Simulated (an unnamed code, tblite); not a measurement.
Removing and adding an electron: (LiMe)3 ring (C3H9Li3). The state is a singlet with charge 0. Geometry: PBE-D4/def2-SVP. The unnamed code, gas phase; energy differences of separate SCF runs; the oxidised species was run as a doublet alone; the reduced species was run as a doublet alone.

```tsv
atom	x (Å)	y (Å)	z (Å)
Li1	-0.388	-0.680	1.313
C2	-1.552	1.015	1.450
Li3	-0.626	1.327	-0.375
C4	0.562	1.035	-2.027
Li5	1.006	-0.661	-0.923
C6	0.984	-2.054	0.578
H7	-1.309	0.896	2.538
H8	-1.639	2.130	1.369
H9	-2.611	0.665	1.369
H10	-0.327	1.435	-2.581
H11	1.037	0.391	-2.812
H12	1.259	1.908	-1.960
H13	0.700	-2.911	-0.084
H14	2.104	-2.032	0.542
H15	0.799	-2.466	1.603
```

The xTB rows come from tblite.

Question: Estimate orbital energies and vertical ionisation energies and electron affinities at: GFN1-xTB; GFN2-xTB; PBE-D4/def2-TZVPD; r2SCAN-D4/def2-TZVPD; PBE0-D4/def2-TZVP; PBE0-D4/def2-TZVPD.

Answer: 
```tsv
level	−HOMO (eV)	vertical IE (eV)	−LUMO (eV)	vertical EA (eV)	HOMO–LUMO gap (eV)	IE − EA (eV)	remarks
GFN1-xTB	10.25	12.69	7.50	5.37	2.75	7.32	–
GFN2-xTB	8.20	10.82	4.58	2.06	3.63	8.76	–
PBE-D4/def2-TZVPD	5.02	–	0.98	-0.09	4.04	–	HOMO above zero (-1 doublet)
r2SCAN-D4/def2-TZVPD	5.22	–	0.38	-0.27	4.83	–	HOMO above zero (-1 doublet)
PBE0-D4/def2-TZVP	6.27	8.07	0.33	–	5.94	–	–
PBE0-D4/def2-TZVPD	6.25	–	0.43	-0.24	5.82	–	HOMO above zero (-1 doublet)
```

Run but left out: PBE-D4/def2-TZVP, r2SCAN-D4/def2-TZVP (charge +1 doublet: an occupied level 0.14 to 0.17 eV above an empty one).   A HOMO above zero means that the electron is unbound at that level or that self-interaction error raises the level; the energy of removing that electron tells which. Raw xTB energy differences between charge states are shifted by several eV; the methods need an empirical correction for them. A negative affinity means that the extra electron isn't bound; its size then hangs on the basis.

Wall-clock times with 15 atoms in the input: PBE0-D4/def2-TZVP single point in the unnamed code (2 runs), 2.9 to 4.2 s each on 4 threads; PBE-D4/def2-TZVPD single point in the unnamed code (2 runs), 2.7 to 6.5 s each on 4 threads; PBE0-D4/def2-TZVPD single point in the unnamed code (2 runs), 3 to 10 s each on 4 threads; r2SCAN-D4/def2-TZVPD single point in the unnamed code (2 runs), 4.7 to 12 s each on 4 threads. They ran on Arm Neoverse V1. Each time covers all that its run computed. The hosts were shared with other jobs. The unnamed code was a development build.
